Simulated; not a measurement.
Total energies of fac-FeCl3(THF)3 (C₁₂H₂₄Cl₃FeO₃) from the program at PBE-D4/def2-TZVP, gas phase (1 Eh = 27.2114 eV = 2625.5 kJ/mol). The reference geometry is relaxed at PBE-D4/def2-SVP.

```tsv
state	geometry	energy (Eh)
charge 0 sextet	reference	-3340.53546
charge -1 quintet	reference	-3340.59698
charge -1 quintet	relaxed at PBE-D4/def2-SVP	-3340.60771
charge 0 doublet	relaxed at PBE-D4/def2-SVP	-3340.50280
charge 0 quartet	relaxed at PBE-D4/def2-SVP	-3340.51107
free Fe atom (quintet)	–	-1263.41913
free Cl atom (doublet)	–	-459.95840
free O atom (triplet)	–	-75.00967
free C atom (triplet)	–	-37.79597
free H atom (doublet)	–	-0.49962
```

Single mean-field runs in def2-TZVP are fitted with def2-universal-jkfit.

Other spin states of the ions weren't run at this level and may lie lower.

(1) Work out the vertical electron affinity, to the quintet.

(2) How much does the charge -1 quintet relax, and what is the adiabatic electron affinity?

(3) Which of the charge 0 states is lowest, and how far above it are the others?

(4) What is the binding energy per atom against free atoms?

(1) E(charge 0 sextet) − E(charge -1 quintet) = -3340.53546 − (-3340.59698) = 0.06152 Eh = 1.67 eV. The basis lacks diffuse functions, which makes affinities too small.

(2) Relaxation: -3340.59698 − (-3340.60771) = 0.01073 Eh = 0.29 eV. Adiabatic electron affinity: 0.07225 Eh = 1.97 eV, without zero-point energy. 

(3) The sextet. doublet: -3340.50280 − (-3340.53546) = 0.03266 Eh = 85.7 kJ/mol; quartet: -3340.51107 − (-3340.53546) = 0.02439 Eh = 64.0 kJ/mol.

(4) Atoms: 1 × (-1263.41913) + 3 × (-459.95840) + 3 × (-75.00967) + 12 × (-37.79597) + 24 × (-0.49962) = -3333.86586 Eh. Binding: -3333.86586 − (-3340.53546) = 6.66960 Eh = 181.49 eV, or 4.22 eV for each of 43 atoms (no zero-point energy, no counterpoise term).

At PBE-D4/def2-TZVP the highest occupied level of the charge -1 quintet lies above zero (up to 1.36 eV). By energy differences its removal costs 1.67 eV (vertical, to the charge 0 sextet, at PBE-D4/def2-TZVP); self-interaction error and the lack of diffuse functions both raise the level. At PBE-D4/def2-TZVP the highest occupied level of the relaxed charge -1 quintet lies above zero (up to 0.53 eV). By energy differences its removal costs 1.97 eV (each at its own geometry, to the charge 0 sextet, at PBE-D4/def2-TZVP); self-interaction error and the lack of diffuse functions both raise the level. At PBE-D4/def2-TZVP the charge 0 doublet is spin-contaminated (final ⟨S²⟩ up to 0.89, 0.75 for a pure state).

Cost: 5 timed runs behind this (PBE-D4/def2-TZVP single point; inputs of 43 atoms) needed 11 to 17 s of wall time each (median 16 s), on one NVIDIA H100 GPU, with 2 threads of AMD EPYC 7R13. Launch command: `dft run in.yaml --threads 2 --pin off --events-out ev --progress --plain --max-ram 32768MiB --backend cuda --devices 0, --max-vram 18GiB`. The hosts and some GPUs were shared, and the program was a development build.
